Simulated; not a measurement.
Someone proposes this structure and relaxes it. H10Si5, drawn as [SiH3][SiH2][Si][SiH2][SiH3].

```xyz
15

Si     1.8230     0.4712     0.4253
Si    -0.0086    -0.4601    -0.4446
Si    -1.8053     0.4763     0.4903
Si    -3.6473    -0.4454    -0.3702
Si     3.6304    -0.4557    -0.5007
H      1.8142     1.9156     0.1508
H      1.8429     0.2458     1.8780
H     -1.7737     0.2509     1.9429
H     -1.8023     1.9207     0.2156
H     -3.6702    -0.2210    -1.8231
H     -4.8342     0.1686     0.2430
H     -3.6416    -1.8901    -0.0966
H      3.6305    -1.9003    -0.2270
H      4.8403     0.1549     0.0696
H      3.6019    -0.2313    -1.9535
```
Charge 0, spin multiplicity 1.

Level of theory: PBE0/def2-TZVP, restricted.

After 11 energy evaluations the energy has fallen by 13.4 kcal/mol and the intended bonds are there. The end point (C2v): saddle of order 2, 80i, 79i cm⁻¹. The lowest imaginary mode moves mainly H8, H9, H7, H6, H10. The symmetry of the start probably held the run here.
Followed downhill from there, the structure relaxes by a further 1.66 kcal/mol and now the bonds are those of the previous point (now against before: sorted bond angles differing by up to 12°; Si–Si–Si–Si torsions 150° against 180°). The end point (C1): very flat minimum (lowest mode 14 cm⁻¹; its symmetry is not resolved).

Final geometry:
Distances (Å): Si1–Si2 2.368, Si1–Si5 2.343, Si1–H6 1.493, Si1–H7 1.503, Si2–Si3 2.368, Si3–Si4 2.343, Si3–H8 1.493, Si3–H9 1.503, Si4–H10 1.488, Si4–H11 1.488, Si4–H12 1.489, Si5–H13 1.488, Si5–H14 1.488, Si5–H15 1.489; angles (°): Si2–Si1–Si5 114.3, Si2–Si1–H6 118.6, Si2–Si1–H7 97.4, Si5–Si1–H6 110.3, Si5–Si1–H7 107.4, H6–Si1–H7 107.2, Si1–Si2–Si3 92.5, Si2–Si3–Si4 114.3, Si2–Si3–H8 118.6, Si2–Si3–H9 97.4, Si4–Si3–H8 110.3, Si4–Si3–H9 107.4, H8–Si3–H9 107.2, Si3–Si4–H10 109.4, Si3–Si4–H11 111.7, Si3–Si4–H12 110.0, H10–Si4–H11 108.9, H10–Si4–H12 108.4, H11–Si4–H12 108.3, Si1–Si5–H13 109.4, Si1–Si5–H14 111.7, Si1–Si5–H15 110.0, H13–Si5–H14 108.9, H13–Si5–H15 108.4, H14–Si5–H15 108.3.

Another start of this set ends 53.7 kcal/mol lower at this level ([SiH2]1[SiH2][SiH2][SiH2][SiH2]1; C1). Bonds are judged by distance (1.2 times the sum of covalent radii, 1.32 for bridging hydrogen, 1.5 where pieces are held stiffly; atoms across a flat four-ring of two O, N, S or halogen bridges, and doubly bridged s-block atoms, are not joined).
